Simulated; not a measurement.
## Molecular dynamics of CaH₁₂Cl₂O₆

Input file:

```yaml
accuracy: low
crystal:
  lattice:
    - [6.838479, 0.0, 0.0]
    - [0.0, 6.838479, 0.0]
    - [0.0, 0.0, 6.838479]
  atoms:
    - { symbol: O, position: [-0.05166621, 0.88595137, 0.57348953] }
    - { symbol: H, position: [0.04164582, 0.97968447, 0.51863663] }
    - { symbol: H, position: [-0.03941904, 0.76494404, 0.49017263] }
    - { symbol: O, position: [0.5351785, 0.80564627, 0.80433528] }
    - { symbol: H, position: [0.50720038, 0.92922744, 0.73118964] }
    - { symbol: H, position: [0.56535138, 0.70367877, 0.70794762] }
    - { symbol: O, position: [0.14645938, 0.31267526, 0.96153128] }
    - { symbol: H, position: [0.01123438, 0.34744031, 0.93089691] }
    - { symbol: H, position: [0.20378079, 0.27097317, 0.83605933] }
    - { symbol: O, position: [0.65935777, 0.43502326, 0.81236545] }
    - { symbol: H, position: [0.55566968, 0.33797291, 0.76908412] }
    - { symbol: H, position: [0.74757197, 0.43735674, 0.69716589] }
    - { symbol: O, position: [0.3988051, 0.53336427, 0.3217976] }
    - { symbol: H, position: [0.25779013, 0.50913321, 0.30823713] }
    - { symbol: H, position: [0.43555286, 0.42504159, 0.41223508] }
    - { symbol: O, position: [0.90768035, 0.81242315, 0.06925891] }
    - { symbol: H, position: [0.98032195, 0.90472639, -0.01229348] }
    - { symbol: H, position: [0.99846543, 0.7181896, 0.13817316] }
    - { symbol: Ca, position: [0.62654971, 0.63526519, 0.08523795] }
    - { symbol: Cl, position: [0.88057865, 0.48434703, 0.33676076] }
    - { symbol: Cl, position: [0.38579412, 0.17881515, 0.60631757] }
basis:
  ecutwfc: 420.0
kpoints:
  mp_grid: { grid: [1, 1, 1] }
hamiltonian:
  xc: lda
scf:
  occupations: { method: fermi_dirac, width: 0.02 }
  lower_state_search: "off"
md:
  timestep: 0.5
  n_steps: 300
  ensemble: nvt_langevin
  temperature: 350.0
  initial_velocities: maxwell_boltzmann
  seed: 226557
  friction: 0.02
```

Launched with:

```bash
$ dft run input.yaml --threads 1 --pin off --max-ram 3072MiB --backend cpu --events-out ev --progress --plain --runs-dir out
```

It starts from a partly relaxed structure (largest force component 0.82 eV/Å).

Output, in part (step lines):

```
md step     0: t =     0.00 fs  T =   333.3 K  F+E_penalty+E_count = -7387.60021630 eV  E_kin = 0.904820 eV  (9 SCF iters)
md step     1: t =     0.50 fs  T =   362.3 K  F+E_penalty+E_count = -7387.59239664 eV  E_kin = 0.983420 eV  (7 SCF iters)
md step     2: t =     1.00 fs  T =   352.1 K  F+E_penalty+E_count = -7387.56180101 eV  E_kin = 0.955860 eV  (7 SCF iters)
md step     3: t =     1.50 fs  T =   343.7 K  F+E_penalty+E_count = -7387.51843582 eV  E_kin = 0.933060 eV  (7 SCF iters)
md step     4: t =     2.00 fs  T =   332.9 K  F+E_penalty+E_count = -7387.48232793 eV  E_kin = 0.903556 eV  (7 SCF iters)
md step     5: t =     2.50 fs  T =   317.3 K  F+E_penalty+E_count = -7387.46763856 eV  E_kin = 0.861313 eV  (5 SCF iters)
md step     6: t =     3.00 fs  T =   336.3 K  F+E_penalty+E_count = -7387.47318935 eV  E_kin = 0.912969 eV  (6 SCF iters)
md step     7: t =     3.50 fs  T =   363.7 K  F+E_penalty+E_count = -7387.49074905 eV  E_kin = 0.987313 eV  (6 SCF iters)
[... lines left out ...]
md step   299: t =   149.50 fs  T =   375.9 K  F+E_penalty+E_count = -7387.67233828 eV  E_kin = 1.020246 eV  (6 SCF iters)
md step   300: t =   150.00 fs  T =   369.2 K  F+E_penalty+E_count = -7387.62426038 eV  E_kin = 1.002248 eV  (7 SCF iters)
```

The steps, from the saved trajectory:

```json
{"time (fs)": "0.0", "T (K)": "333", "potential energy less start (eV)": "0.000"}
{"time (fs)": "5.0", "T (K)": "387", "potential energy less start (eV)": "0.100"}
{"time (fs)": "10.0", "T (K)": "352", "potential energy less start (eV)": "0.212"}
{"time (fs)": "15.0", "T (K)": "283", "potential energy less start (eV)": "0.304"}
{"time (fs)": "20.0", "T (K)": "291", "potential energy less start (eV)": "0.429"}
{"time (fs)": "25.0", "T (K)": "289", "potential energy less start (eV)": "0.458"}
{"time (fs)": "30.0", "T (K)": "292", "potential energy less start (eV)": "0.478"}
{"time (fs)": "35.0", "T (K)": "253", "potential energy less start (eV)": "0.631"}
{"time (fs)": "40.0", "T (K)": "284", "potential energy less start (eV)": "0.601"}
{"time (fs)": "45.0", "T (K)": "297", "potential energy less start (eV)": "0.668"}
{"time (fs)": "50.0", "T (K)": "343", "potential energy less start (eV)": "0.529"}
{"time (fs)": "55.0", "T (K)": "347", "potential energy less start (eV)": "0.484"}
{"time (fs)": "60.0", "T (K)": "335", "potential energy less start (eV)": "0.481"}
{"time (fs)": "65.0", "T (K)": "354", "potential energy less start (eV)": "0.356"}
{"time (fs)": "70.0", "T (K)": "355", "potential energy less start (eV)": "0.320"}
{"time (fs)": "75.0", "T (K)": "393", "potential energy less start (eV)": "0.209"}
{"time (fs)": "80.0", "T (K)": "446", "potential energy less start (eV)": "0.237"}
{"time (fs)": "85.0", "T (K)": "460", "potential energy less start (eV)": "0.201"}
{"time (fs)": "90.0", "T (K)": "364", "potential energy less start (eV)": "0.239"}
{"time (fs)": "95.0", "T (K)": "333", "potential energy less start (eV)": "0.263"}
{"time (fs)": "100.0", "T (K)": "414", "potential energy less start (eV)": "0.151"}
{"time (fs)": "105.0", "T (K)": "418", "potential energy less start (eV)": "0.126"}
{"time (fs)": "110.0", "T (K)": "353", "potential energy less start (eV)": "0.152"}
{"time (fs)": "115.0", "T (K)": "391", "potential energy less start (eV)": "0.245"}
{"time (fs)": "120.0", "T (K)": "377", "potential energy less start (eV)": "0.246"}
{"time (fs)": "125.0", "T (K)": "423", "potential energy less start (eV)": "0.169"}
{"time (fs)": "130.0", "T (K)": "331", "potential energy less start (eV)": "0.195"}
{"time (fs)": "135.0", "T (K)": "330", "potential energy less start (eV)": "-0.024"}
{"time (fs)": "140.0", "T (K)": "321", "potential energy less start (eV)": "0.116"}
{"time (fs)": "145.0", "T (K)": "413", "potential energy less start (eV)": "-0.149"}
{"time (fs)": "150.0", "T (K)": "369", "potential energy less start (eV)": "-0.024"}
```

The run went to its last step. The mean temperature of the second half is 11 % above the set value. A run of 0.15 ps of so small a system gives no equilibrium averages. Limits of this set-up: coarse k mesh, low accuracy level.

Mean squared displacements from the first frame to the last, about the centre of mass: O 0.24 Å², H 0.65 Å², Ca 0.04 Å², Cl 0.16 Å².

Last frame:

```xyz
21
Lattice="6.8385 0.0000 0.0000 0.0000 6.8385 0.0000 0.0000 0.0000 6.8385" Properties=species:S:1:pos:R:3
O -0.055 6.266 4.475
H 0.756 6.752 4.202
H -0.054 5.551 3.767
O 3.499 5.472 5.703
H 3.179 6.347 5.377
H 3.523 4.880 4.926
O 1.135 1.730 6.952
H 0.835 0.871 7.225
H 1.587 1.387 6.102
O 4.290 2.824 6.102
H 3.538 2.148 5.737
H 5.106 2.529 5.641
O 2.572 3.472 2.164
H 1.641 3.403 2.047
H 2.744 2.576 2.557
O 6.177 5.288 -0.066
H 6.540 5.712 -0.896
H 6.895 4.707 0.370
Ca 4.135 4.394 0.797
Cl 6.335 3.745 2.205
Cl 2.667 1.249 4.285
```

The run took 4.6 min on 1 thread of Arm Neoverse V1, with other jobs on the host, peak memory 0.35 GiB.
